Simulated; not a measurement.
# Abstraction of F: GeH2F2 + CBrCl2 → GeH2F + CBrCl2F

Gas-phase species: GeH2F2 (difluorogermane) `[F][GeH2][F]`, singlet; CBrCl2 `Cl[C](Cl)Br`, doublet; GeH2F `[F][GeH2]`, doublet; CBrCl2F `FC(Cl)(Cl)Br`, singlet. A radical takes F: the energy is the difference in strength between the Ge–F bond broken and the C–F bond made.

Shapes, held fixed at every level: PBE0-D4/def2-TZVP. Programs: an electronic-structure code. The zero-point and thermal change to 298 K, harmonic and unscaled (PBE0-D4/def2-TZVP), is -1.4 kJ/mol.

```tsv
level	kind	ΔH(298 K) (kJ/mol)	less CCSD(T)/def2-TZVPP
MP2/def2-TZVPP	perturbation theory	+115.9	-4.4
HF/def2-SVP	Hartree–Fock	+130.7	+10.4
PBE0-D4/def2-TZVPP	global hybrid	+109.5	-10.8
r2SCAN0-D4/def2-TZVPP	global hybrid	+120.8	+0.5
B2PLYP/def2-TZVPP	double hybrid	+120.8	+0.5
CCSD/def2-SVP	coupled cluster or CI	+111.6	-8.7
CCSD/def2-TZVPP	coupled cluster or CI	+124.9	+4.6
CCSD(T)/def2-TZVPP	coupled cluster or CI	+120.3	0.0
```

The highest level, CCSD(T)/def2-TZVPP, gives ΔH(298 K) = +120.3 kJ/mol; the levels span +109.5 to +130.7. The column of differences is taken from that level and isn't an error. No measured value is set beside it here. Open shells run unrestricted. Relativity is left out for Br, Ge. Outer-core shells of Br, Ge are correlated, in sets that cover them unevenly.

Time and hardware: 24 timed runs behind this (inputs of 4 to 5 atoms) needed 0.9 s to 2.1 min of wall time each (median 3.6 s), on 2 to 4 threads of Arm Neoverse V1 (where recorded). Of these: CCSD(T)/def2-SVP single point (4 runs), 1.3 to 5.5 s each; PBE0-D4/def2-TZVP vibrational analysis (4 runs), 15 to 66 s each. Each time covers all that its run computed. Some hosts were shared, and the program was a development build.
